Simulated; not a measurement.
Fr4+, configuration [Hg] 6p2 7s1 (not the ground configuration).

Method: scalar-relativistic Kohn-Sham, r2SCAN, spin-polarised, spherical densities, finite nucleus; open shells are filled with parallel spins first (spin-orbit coupling, left out, can overturn this in heavy ions); meta-GGA in the generalised Kohn-Sham scheme; Fermi nuclear charge, rms radius 5.6951 fm; computed with a radial shooting solver on a logarithmic mesh with Libxc functionals.

Energy parts (hartree):
total: -24246.8786
kinetic: 27893.9207
electron-nucleus: -60748.6329
Hartree: 9034.6961
exchange-correlation: -426.8625

Orbitals (lengths in bohr, moments of r in powers of bohr; <r^-3> diverges for s and p1/2):
orbital  occ.  eigenvalue (hartree)  <r^-3>      <r^2>
1s up       1             -3729.114       -  0.0003057
1s down     1             -3729.110       -  0.0003057
2s up       1             -684.8294       -   0.004599
2s down     1             -684.8286       -   0.004599
2p up       3             -579.2688   37610   0.004006
2p down     3             -579.2663   37610   0.004006
3s up       1             -170.6861       -    0.02944
3s down     1             -170.6845       -    0.02944
3p up       3             -140.8173    8946    0.03100
3p down     3             -140.8152    8946    0.03100
3d up       5             -112.5461    1039    0.02577
3d down     5             -112.5439    1039    0.02577
4s up       1             -42.85656       -     0.1382
4s down     1             -42.85214       -     0.1382
4p up       3             -33.04086    2274     0.1594
4p down     3             -33.03636    2274     0.1593
4d up       5             -22.33646   237.8     0.1762
4d down     5             -22.33131   237.8     0.1762
4f up       7             -10.73760   51.02     0.1863
4f down     7             -10.73199   51.04     0.1862
5s up       1              -9.94259       -     0.6312
5s down     1              -9.93054       -     0.6318
5p up       3              -7.04339   482.2     0.8063
5p down     3              -7.03417   481.5     0.8051
5d up       5              -3.80564   38.74      1.200
5d down     5              -3.78788   39.12      1.182
6s up       1              -2.61069       -      3.113
6s down     1              -2.51133       -      3.040
6p up       2              -1.89431   85.07      4.387
6p down     0              -1.77180   89.17      4.244
7s up       1              -1.06020       -      12.59

The highest occupied level is 7s up at -28.850 eV. The configuration is held as typed, so some empty levels lie below it. The electron density at the nucleus is 4.458e+06 e/bohr^3 (large components only). The density falls to 0.001 e/bohr^3 at r = 4.36 bohr. Summed over all electrons, <r^2> = 51.66 bohr^2, which gives a Langevin (diamagnetic) susceptibility term of -40.9 x 10^-6 cm^3/mol. The spin density at the nucleus is 175.1 e/bohr^3 (1s -1.9, 2s 1.7, 3s 2.1, 4s 1.8, 5s 7.4, 6s -40.9, 7s 205.1). Spin moment in Bohr magnetons: 3.

Timing: the calculation behind this took 0.27 s of wall time on one thread of Arm Neoverse V2. The host was shared, so the time is rough.
